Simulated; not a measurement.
Nudged elastic band run: AlH5OSeSi

Input:

```yaml
crystal:
  periodic: [false, false, false]
  atoms:
    - { symbol: O, position_ang: [0.027252, 2.136773, -0.68042] }
    - { symbol: Al, position_ang: [-0.043964, 1.300258, 0.802985] }
    - { symbol: Si, position_ang: [0.267499, -1.120438, 0.564323] }
    - { symbol: Se, position_ang: [0.142906, -1.585028, -1.705935] }
    - { symbol: H, position_ang: [0.219289, 1.636163, -1.483903] }
    - { symbol: H, position_ang: [-0.307183, 2.16588, 2.101458] }
    - { symbol: H, position_ang: [-0.658985, -2.002854, 1.334] }
    - { symbol: H, position_ang: [1.651336, -1.56995, 0.897922] }
    - { symbol: H, position_ang: [-1.20965, -1.007005, -1.847329] }
basis:
  gaussian: { orbitals: def2-mTZVP }
hamiltonian:
  xc: r2scan
  dispersion: d4
neb:
  order_check: false
  images: 5
  f_tol: 0.03
  max_iterations: 51
  final_atoms:
    - { symbol: O, position_ang: [0.85744333, 2.50884331, 0.08857157] }
    - { symbol: Al, position_ang: [-0.27879538, 1.25218571, 0.27809398] }
    - { symbol: Si, position_ang: [0.38422802, -1.10233589, 0.30105883] }
    - { symbol: Se, position_ang: [-0.76256374, -2.0497465, -1.47808185] }
    - { symbol: H, position_ang: [1.80558441, 2.35038915, 0.03553212] }
    - { symbol: H, position_ang: [-1.79758542, 1.6973645, 0.32119885] }
    - { symbol: H, position_ang: [0.14112403, -1.86330554, 1.56386416] }
    - { symbol: H, position_ang: [1.80993605, -1.33255265, -0.07302194] }
    - { symbol: H, position_ang: [-2.0708713, -1.50704309, -1.05411472] }
  initial_path:
    images:
      - { positions_ang: [[0.027252, 2.136773, -0.68042], [-0.043964, 1.300258, 0.802985], [0.267499, -1.120438, 0.564323], [0.142906, -1.585028, -1.705935], [0.219289, 1.636163, -1.483903], [-0.307183, 2.16588, 2.101458], [-0.658985, -2.002854, 1.334], [1.651336, -1.56995, 0.897922], [-1.20965, -1.007005, -1.847329]] }
      - { positions_ang: [[0.3293203, 2.17228147, -0.61162172], [-0.0357741, 1.25506277, 0.73920959], [0.28230968, -1.13374036, 0.52823913], [0.05176261, -1.67143475, -1.69407501], [0.25803108, 1.87547954, -1.43089934], [-0.55698492, 2.03812007, 1.95734401], [-0.59625305, -1.95041491, 1.36815826], [1.69891273, -1.524572, 0.83391755], [-1.34282435, -1.10698282, -1.70717146]] }
      - { positions_ang: [[0.63138861, 2.20778994, -0.54282344], [-0.0275842, 1.20986753, 0.67543418], [0.29712037, -1.14704272, 0.49215525], [-0.03938077, -1.7578415, -1.68221503], [0.29677317, 2.11479607, -1.37789568], [-0.80678685, 1.91036013, 1.81323003], [-0.53352109, -1.89797582, 1.40231652], [1.74648947, -1.479194, 0.7699131], [-1.4759987, -1.20696064, -1.56701393]] }
      - { positions_ang: [[0.93345691, 2.24329841, -0.47402516], [-0.0193943, 1.1646723, 0.61165877], [0.31193105, -1.16034508, 0.45607138], [-0.13052416, -1.84424824, -1.67035504], [0.33551525, 2.35411261, -1.32489202], [-1.05658877, 1.7826002, 1.66911604], [-0.47078914, -1.84553673, 1.43647477], [1.7940662, -1.433816, 0.70590865], [-1.60917305, -1.30693846, -1.42685639]] }
      - { positions_ang: [[0.90811905, 2.33181338, -0.28649292], [-0.10586133, 1.19384343, 0.50047051], [0.33603004, -1.14100868, 0.40440053], [-0.34120402, -1.91274766, -1.60626398], [0.82553831, 2.35287146, -0.8714173], [-1.30358766, 1.7541883, 1.21981031], [-0.26681808, -1.85145966, 1.4789379], [1.79935615, -1.40006155, 0.44626512], [-1.76307247, -1.37364, -1.30260916]] }
      - { positions_ang: [[0.88278119, 2.42032834, -0.09896068], [-0.19232836, 1.22301457, 0.38928225], [0.36012903, -1.12167229, 0.35272968], [-0.55188388, -1.98124708, -1.54217291], [1.31556136, 2.35163031, -0.41794259], [-1.55058654, 1.7257764, 0.77050458], [-0.06284702, -1.8573826, 1.52140103], [1.8046461, -1.3663071, 0.18662159], [-1.91697189, -1.44034154, -1.17836194]] }
      - { positions_ang: [[0.85744333, 2.50884331, 0.08857157], [-0.27879538, 1.25218571, 0.27809398], [0.38422802, -1.10233589, 0.30105883], [-0.76256374, -2.0497465, -1.47808185], [1.80558441, 2.35038915, 0.03553212], [-1.79758542, 1.6973645, 0.32119885], [0.14112403, -1.86330554, 1.56386416], [1.80993605, -1.33255265, -0.07302194], [-2.0708713, -1.50704309, -1.05411472]] }
```

Command:

```bash
$ dft run input.yaml --threads 2 --pin off --max-ram 3072MiB --backend cpu --events-out ev --progress --plain --runs-dir out
```

Output, in part (warnings, iteration lines):

```
NEB end point (image 0): max|allowed force component| = 1.258e-2 eV/Å (the criterion of neb.relax_end_points is 1.000e-2)
NEB end point (image 6): max|allowed force component| = 7.766e-3 eV/Å (the criterion of neb.relax_end_points is 1.000e-2)
NEB iter   1: max|band force component| = 9.672e1 eV/Å  barrier→ = 15.2219 eV  barrier← = 15.1941 eV  Δτ_max = 0.2000 Å  (203 SCF iters)
NEB iter   2: max|band force component| = 3.024e1 eV/Å  barrier→ = 3.4724 eV  barrier← = 3.4446 eV  Δτ_max = 0.2000 Å  (160 SCF iters)
NEB iter   3: max|band force component| = 1.589e1 eV/Å  barrier→ = 1.4648 eV  barrier← = 1.4370 eV  Δτ_max = 0.1996 Å  (160 SCF iters)
NEB iter   4: max|band force component| = 6.427e0 eV/Å  barrier→ = 0.5823 eV  barrier← = 0.5544 eV  Δτ_max = 0.2000 Å  (167 SCF iters)
NEB iter   5: max|band force component| = 2.892e0 eV/Å  barrier→ = 0.2882 eV  barrier← = 0.2604 eV  Δτ_max = 0.1986 Å  (155 SCF iters)
NEB iter   6: max|band force component| = 1.277e0 eV/Å  barrier→ = 0.2132 eV  barrier← = 0.1853 eV  Δτ_max = 0.1994 Å  (147 SCF iters)
NEB iter   7: max|band force component| = 9.244e-1 eV/Å  barrier→ = 0.2329 eV  barrier← = 0.2051 eV  Δτ_max = 0.0722 Å  (150 SCF iters)
NEB iter   8: max|band force component| = 7.733e-1 eV/Å  barrier→ = 0.2140 eV  barrier← = 0.1861 eV  Δτ_max = 0.1010 Å  (152 SCF iters)
NEB iter   9: max|band force component| = 5.069e-1 eV/Å  barrier→ = 0.1143 eV  barrier← = 0.0865 eV  Δτ_max = 0.0999 Å  (151 SCF iters)
NEB iter  10: max|band force component| = 3.325e-1 eV/Å  barrier→ = 0.1013 eV  barrier← = 0.0734 eV  CI = image 4  Δτ_max = 0.0998 Å  (154 SCF iters)
NEB iter  11: max|band force component| = 5.142e-1 eV/Å  barrier→ = 0.1227 eV  barrier← = 0.0949 eV  CI = image 4  Δτ_max = 0.0999 Å  (154 SCF iters)
NEB iter  12: max|band force component| = 3.850e-1 eV/Å  barrier→ = 0.1522 eV  barrier← = 0.1243 eV  CI = image 4  Δτ_max = 0.0986 Å  (154 SCF iters)
NEB iter  13: max|band force component| = 3.293e-1 eV/Å  barrier→ = 0.1862 eV  barrier← = 0.1584 eV  CI = image 4  Δτ_max = 0.0984 Å  (154 SCF iters)
NEB iter  14: max|band force component| = 2.425e-1 eV/Å  barrier→ = 0.2154 eV  barrier← = 0.1875 eV  CI = image 4  Δτ_max = 0.1903 Å  (148 SCF iters)
NEB iter  15: max|band force component| = 2.384e-1 eV/Å  barrier→ = 0.2381 eV  barrier← = 0.2102 eV  CI = image 4  Δτ_max = 0.0395 Å  (145 SCF iters)
NEB iter  16: max|band force component| = 1.653e-1 eV/Å  barrier→ = 0.2286 eV  barrier← = 0.2008 eV  CI = image 4  Δτ_max = 0.0649 Å  (149 SCF iters)
NEB iter  17: max|band force component| = 8.580e-2 eV/Å  barrier→ = 0.2233 eV  barrier← = 0.1955 eV  CI = image 4  Δτ_max = 0.0435 Å  (146 SCF iters)
NEB iter  18: max|band force component| = 6.285e-2 eV/Å  barrier→ = 0.2210 eV  barrier← = 0.1932 eV  CI = image 4  Δτ_max = 0.1011 Å  (148 SCF iters)
NEB iter  19: max|band force component| = 4.828e-1 eV/Å  barrier→ = 0.2195 eV  barrier← = 0.1917 eV  CI = image 4  Δτ_max = 0.0511 Å  (147 SCF iters)
NEB iter  20: max|band force component| = 1.527e-1 eV/Å  barrier→ = 0.2185 eV  barrier← = 0.1907 eV  CI = image 4  Δτ_max = 0.0710 Å  (148 SCF iters)
NEB iter  21: max|band force component| = 4.762e-2 eV/Å  barrier→ = 0.2173 eV  barrier← = 0.1895 eV  CI = image 4  Δτ_max = 0.0435 Å  (156 SCF iters)
NEB iter  22: max|band force component| = 6.075e-2 eV/Å  barrier→ = 0.2161 eV  barrier← = 0.1883 eV  CI = image 4  Δτ_max = 0.0217 Å  (156 SCF iters)
NEB iter  23: max|band force component| = 5.738e-2 eV/Å  barrier→ = 0.2154 eV  barrier← = 0.1876 eV  CI = image 4  Δτ_max = 0.0109 Å  (148 SCF iters)
NEB iter  24: max|band force component| = 4.948e-2 eV/Å  barrier→ = 0.2151 eV  barrier← = 0.1872 eV  CI = image 4  Δτ_max = 0.0109 Å  (151 SCF iters)
NEB iter  25: max|band force component| = 5.186e-2 eV/Å  barrier→ = 0.2147 eV  barrier← = 0.1869 eV  CI = image 4  Δτ_max = 0.0218 Å  (158 SCF iters)
NEB iter  26: max|band force component| = 7.461e-2 eV/Å  barrier→ = 0.2140 eV  barrier← = 0.1862 eV  CI = image 4  Δτ_max = 0.0435 Å  (141 SCF iters)
NEB iter  27: max|band force component| = 1.582e-1 eV/Å  barrier→ = 0.2127 eV  barrier← = 0.1848 eV  CI = image 4  Δτ_max = 0.0218 Å  (152 SCF iters)
NEB iter  28: max|band force component| = 1.808e-1 eV/Å  barrier→ = 0.2119 eV  barrier← = 0.1841 eV  CI = image 4  Δτ_max = 0.0435 Å  (155 SCF iters)
NEB iter  29: max|band force component| = 2.061e-1 eV/Å  barrier→ = 0.2106 eV  barrier← = 0.1827 eV  CI = image 4  Δτ_max = 0.0869 Å  (154 SCF iters)
NEB iter  30: max|band force component| = 1.960e-1 eV/Å  barrier→ = 0.2081 eV  barrier← = 0.1803 eV  CI = image 4  Δτ_max = 0.1297 Å  (153 SCF iters)
NEB iter  31: max|band force component| = 1.479e-1 eV/Å  barrier→ = 0.2058 eV  barrier← = 0.1779 eV  CI = image 4  Δτ_max = 0.1065 Å  (151 SCF iters)
NEB iter  32: max|band force component| = 1.455e-1 eV/Å  barrier→ = 0.2032 eV  barrier← = 0.1754 eV  CI = image 4  Δτ_max = 0.0884 Å  (152 SCF iters)
NEB iter  33: max|band force component| = 1.358e-1 eV/Å  barrier→ = 0.2007 eV  barrier← = 0.1729 eV  CI = image 4  Δτ_max = 0.0819 Å  (152 SCF iters)
NEB iter  34: max|band force component| = 1.203e-1 eV/Å  barrier→ = 0.1982 eV  barrier← = 0.1704 eV  CI = image 4  Δτ_max = 0.0723 Å  (151 SCF iters)
NEB iter  35: max|band force component| = 8.953e-2 eV/Å  barrier→ = 0.1958 eV  barrier← = 0.1680 eV  CI = image 4  Δτ_max = 0.0657 Å  (152 SCF iters)
NEB iter  36: max|band force component| = 8.611e-2 eV/Å  barrier→ = 0.1934 eV  barrier← = 0.1656 eV  CI = image 4  Δτ_max = 0.0763 Å  (153 SCF iters)
NEB iter  37: max|band force component| = 9.654e-2 eV/Å  barrier→ = 0.1907 eV  barrier← = 0.1629 eV  CI = image 4  Δτ_max = 0.0381 Å  (152 SCF iters)
NEB iter  38: max|band force component| = 9.099e-2 eV/Å  barrier→ = 0.1893 eV  barrier← = 0.1615 eV  CI = image 4  Δτ_max = 0.0381 Å  (156 SCF iters)
NEB iter  39: max|band force component| = 7.361e-2 eV/Å  barrier→ = 0.1880 eV  barrier← = 0.1601 eV  CI = image 4  Δτ_max = 0.0381 Å  (155 SCF iters)
NEB iter  40: max|band force component| = 4.373e-2 eV/Å  barrier→ = 0.1866 eV  barrier← = 0.1587 eV  CI = image 4  Δτ_max = 0.0381 Å  (156 SCF iters)
NEB iter  41: max|band force component| = 5.104e-2 eV/Å  barrier→ = 0.1852 eV  barrier← = 0.1574 eV  CI = image 4  Δτ_max = 0.0191 Å  (147 SCF iters)
NEB iter  42: max|band force component| = 5.409e-2 eV/Å  barrier→ = 0.1846 eV  barrier← = 0.1567 eV  CI = image 4  Δτ_max = 0.0095 Å  (142 SCF iters)
NEB iter  43: max|band force component| = 5.541e-2 eV/Å  barrier→ = 0.1842 eV  barrier← = 0.1564 eV  CI = image 4  Δτ_max = 0.0048 Å  (126 SCF iters)
NEB iter  44: max|band force component| = 5.175e-2 eV/Å  barrier→ = 0.1840 eV  barrier← = 0.1562 eV  CI = image 4  Δτ_max = 0.0048 Å  (117 SCF iters)
NEB iter  45: max|band force component| = 4.239e-2 eV/Å  barrier→ = 0.1839 eV  barrier← = 0.1560 eV  CI = image 4  Δτ_max = 0.0048 Å  (119 SCF iters)
NEB iter  46: max|band force component| = 3.177e-2 eV/Å  barrier→ = 0.1837 eV  barrier← = 0.1558 eV  CI = image 4  Δτ_max = 0.0048 Å  (118 SCF iters)
NEB iter  47: max|band force component| = 3.226e-2 eV/Å  barrier→ = 0.1835 eV  barrier← = 0.1557 eV  CI = image 4  Δτ_max = 0.0048 Å  (127 SCF iters)
NEB iter  48: max|band force component| = 3.212e-2 eV/Å  barrier→ = 0.1833 eV  barrier← = 0.1555 eV  CI = image 4  Δτ_max = 0.0048 Å  (128 SCF iters)
NEB iter  49: max|band force component| = 3.345e-2 eV/Å  barrier→ = 0.1831 eV  barrier← = 0.1553 eV  CI = image 4  Δτ_max = 0.0048 Å  (127 SCF iters)
NEB iter  50: max|band force component| = 3.214e-2 eV/Å  barrier→ = 0.1829 eV  barrier← = 0.1551 eV  CI = image 4  Δτ_max = 0.0048 Å  (115 SCF iters)
NEB iter  51: max|band force component| = 3.346e-2 eV/Å  barrier→ = 0.1828 eV  barrier← = 0.1549 eV  CI = image 4  Δτ_max = 0.0048 Å  (116 SCF iters)
Error: NEB band did not converge after 51 iterations: max|band force component| = 3.35e-2 eV/Å (threshold 3.0e-2); raise `neb.max_iterations` in a new run, which can start from the last band evaluated (`neb.initial_path`, with `crystal.atoms` and `neb.final_atoms` set to its first and last images), …
```

The run ended unconverged. The band didn't meet its force threshold, so its energies are provisional: the largest band force was still 0.03 eV/Å, and over the last iterations the top stayed at 0.18 eV. Neighbouring images lie up to 1.8 Å apart, so the band is torn or far too coarse.

Final band (atoms are numbered from 1 in the order of the input):

```json
{"image": "0", "path coordinate (Å)": "0.00", "energy (kJ/mol)": "0.0", "dihedral H6–Al2–Si3–Se4 (°)": "168"}
{"image": "1", "path coordinate (Å)": "1.83", "energy (kJ/mol)": "4.1", "dihedral H6–Al2–Si3–Se4 (°)": "121"}
{"image": "2", "path coordinate (Å)": "3.66", "energy (kJ/mol)": "3.2", "dihedral H6–Al2–Si3–Se4 (°)": "73"}
{"image": "3", "path coordinate (Å)": "5.49", "energy (kJ/mol)": "3.8", "dihedral H6–Al2–Si3–Se4 (°)": "39"}
{"image": "4", "path coordinate (Å)": "7.33", "energy (kJ/mol)": "17.6", "dihedral H6–Al2–Si3–Se4 (°)": "75"}
{"image": "5", "path coordinate (Å)": "8.10", "energy (kJ/mol)": "3.4", "dihedral H6–Al2–Si3–Se4 (°)": "73"}
{"image": "6", "path coordinate (Å)": "8.88", "energy (kJ/mol)": "2.7", "dihedral H6–Al2–Si3–Se4 (°)": "55"}
```

The run took 20 min on 2 threads of Arm Neoverse V1 (shared host), peak memory 0.19 GiB.
